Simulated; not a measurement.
Results of a calculation; reference values are marked as such.
Correlation energies from several functionals, in hartree. Species: Mc [Rn] 5f14 6d10 7s2 7p3; Tl2+ [Xe] 4f14 5d10 6s1. Code: a radial shooting solver on a logarithmic mesh with Libxc functionals. Model: non-relativistic Kohn-Sham, PBE, spin-polarised, spherical densities, point nucleus. Every spin shell is full or empty, so the densities are truly spherical. Functionals are evaluated on that one density, not self-consistently.

| functional | Mc | Tl2+ |
|---|---|---|
| PW92 | -12.518 | -8.3462 |
| VWN5 | -12.566 | -8.3804 |
| PZ | -12.535 | -8.3526 |
| PBE | -7.6186 | -4.9159 |
| P86 | -8.5161 | -5.5163 |
| PW91 | -8.1368 | -5.2737 |
| r2SCAN | -7.6711 | -4.9532 |
| Tao-Mo | -7.4853 | -4.8075 |

Run times: of two timed runs behind this, the shorter needed 0.63 s of wall time and the longer 0.8 s, on one thread (processor not recorded).
